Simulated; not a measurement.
Sr24+, 14 electrons, occupied as [Ne] 3s2 3p1.5 4f0.5 (fractional occupations, a model configuration).

All-electron calculation, scalar-relativistic Kohn-Sham, PBE, spin-polarised, spherical densities, finite nucleus; open shells are filled with parallel spins first (spin-orbit coupling, left out, can overturn this in heavy ions); Fermi nuclear charge, rms radius 4.224 fm. Program: a radial shooting solver on a logarithmic mesh with Libxc functionals.

Energy parts (hartree):
| part | energy |
|---|---|
| total | -2789.65800 |
| kinetic | 2870.47257 |
| electron-nucleus | -6083.61925 |
| Hartree | 493.37020 |
| exchange-correlation | -69.88152 |

Orbitals (lengths in bohr, moments of r in powers of bohr; r(90%) holds 90 % of the orbital's charge):
orbital,occ.,eigenvalue (hartree),r(90%)
1s up,1,-627.1741,0.0701
1s down,1,-627.0931,0.0701
2s up,1,-119.0263,0.262
2s down,1,-118.9563,0.262
2p up,3,-110.5887,0.240
2p down,3,-110.4936,0.240
3s up,1,-44.58278,0.613
3s down,1,-44.17903,0.614
3p up,1.5,-41.88007,0.609
3p down,0,-41.48363,0.610
3d up,0,-38.20588,0.562
3d down,0,-37.88121,0.561
4s up,0,-22.90882,1.13
4s down,0,-22.69243,1.13
4f up,0.5,-19.50363,1.00
4f down,0,-19.20990,1.01

The highest occupied level is 4f up at -530.72 eV. The configuration is held as typed, so some empty levels lie below it. The spin density at the nucleus is -4.680 e/bohr^3 (1s -4.777, 2s -0.378, 3s 0.475).

Time and hardware: the run behind this took 0.12 s (wall time) on one thread (processor not recorded).
